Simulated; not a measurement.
```yaml
crystal:
  periodic: [false, false, false]
  atoms:
    - {symbol: C, position_ang: [-1.057913, -0.538478, -2.025286]}
    - {symbol: C, position_ang: [-1.140916, 0.697766, -1.135683]}
    - {symbol: C, position_ang: [-1.174478, 1.961937, -1.990680]}
    - {symbol: C, position_ang: [-2.380169, 0.635316, -0.247413]}
    - {symbol: Ge, position_ang: [0.460128, 0.808458, 0.000674]}
    - {symbol: F, position_ang: [0.215187, 2.196590, 1.032028]}
    - {symbol: F, position_ang: [1.780652, 1.301535, -1.030684]}
    - {symbol: C, position_ang: [1.176672, -0.627508, 1.137085]}
    - {symbol: C, position_ang: [2.284168, -0.015552, 1.991039]}
    - {symbol: C, position_ang: [0.069475, -1.182045, 2.027708]}
    - {symbol: C, position_ang: [1.750194, -1.727857, 0.248859]}
    - {symbol: H, position_ang: [-1.922941, -0.564950, -2.698110]}
    - {symbol: H, position_ang: [-0.158413, -0.536387, -2.646430]}
    - {symbol: H, position_ang: [-1.070146, -1.464723, -1.444339]}
    - {symbol: H, position_ang: [-2.062976, 1.942249, -2.632753]}
    - {symbol: H, position_ang: [-1.226334, 2.863571, -1.375845]}
    - {symbol: H, position_ang: [-0.294922, 2.040690, -2.632934]}
    - {symbol: H, position_ang: [-2.405944, -0.269580, 0.365266]}
    - {symbol: H, position_ang: [-3.278965, 0.631071, -0.874989]}
    - {symbol: H, position_ang: [-2.443510, 1.498688, 0.418865]}
    - {symbol: H, position_ang: [2.717902, -0.791286, 2.633059]}
    - {symbol: H, position_ang: [3.087271, 0.396400, 1.375432]}
    - {symbol: H, position_ang: [1.906849, 0.782848, 2.633305]}
    - {symbol: H, position_ang: [-0.384040, -0.405256, 2.648871]}
    - {symbol: H, position_ang: [0.485435, -1.940972, 2.700518]}
    - {symbol: H, position_ang: [-0.723294, -1.662131, 1.447516]}
    - {symbol: H, position_ang: [2.526177, -1.345225, -0.418083]}
    - {symbol: H, position_ang: [2.202415, -2.504622, 0.876425]}
    - {symbol: H, position_ang: [0.982733, -2.208845, -0.363121]}
basis:
  gaussian: {orbitals: aug-cc-pVTZ}
hamiltonian: {xc: {name: SPW92}, pseudopotentials: {relativity: scalar}}
accuracy: high
kpoints: {mp_grid: {grid: [2, 2, 2]}}
```

```sh
$ dft run in.yaml --threads 11 --pin off --events-out ev --progress --plain --max-ram 174080MiB --backend cuda --devices 0, --max-vram 75GiB
```

Output, abridged:

```
Error: invalid value for `basis.gaussian`: such a run doesn't read kpoints; remove what it names
```

**Question.** What is wrong with this run?

**Answer.** The input holds a key that doesn't belong there. The input was rejected before any iteration.
